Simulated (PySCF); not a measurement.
# Spinor energies of Fm⁶⁴⁺ (fermium, charge +64)

Start: [Kr]. Calculated with PySCF 2.14 in an uncontracted even-tempered set (15 s from 12 bohr⁻², ratio 2.8; 14 p from 16 bohr⁻², ratio 2.8; 9 d from 28 bohr⁻², ratio 2.8; 4 f from 69 bohr⁻², ratio 3): generalised Hartree-Fock with the X2C-1e Hamiltonian and a Gaussian nucleus; spin-orbit coupling (SO) screened by Boettger's factors.

| spinor shell | electrons | ε, screened SO (eV) | weight of nominal j (screened SO) | rms radius, screened SO (bohr) |
| --- | --- | --- | --- | --- |
| 1s1/2 | 2 | -146738.1 | 1.000 | 0.0134 |
| 2s1/2 | 2 | -31710.7 | 1.000 | 0.0542 |
| 2p1/2 | 2 | -30788.6 | 1.000 | 0.0450 |
| 2p3/2 | 4 | -24937.9 | 1.000 | 0.0556 |
| 3s1/2 | 2 | -11061.0 | 1.000 | 0.138 |
| 3p1/2 | 2 | -10654.2 | 1.000 | 0.130 |
| 3p3/2 | 4 | -9209.8 | 1.000 | 0.149 |
| 3d3/2 | 4 | -8608.5 | 1.000 | 0.128 |
| 3d5/2 | 6 | -8327.8 | 1.000 | 0.133 |
| 4s1/2 | 2 | -5234.7 | 1.000 | 0.288 |
| 4p1/2 | 2 | -5059.0 | 1.000 | 0.278 |
| 4p3/2 | 4 | -4578.4 | 1.000 | 0.303 |

```json
{"quantity": "E (hartree)", "screened SO": "-31337.88393"}
{"quantity": "M_J", "screened SO": "0"}
{"quantity": "⟨J²⟩", "screened SO": "0.000"}
{"quantity": "⟨L²⟩", "screened SO": "0.314"}
{"quantity": "⟨S²⟩", "screened SO": "0.314"}
```

Breit and QED terms are absent; they matter most for the inner s and p1/2 levels.

Densities and radii are taken from the X2C orbitals without a picture-change correction, which distorts them close to the nucleus.
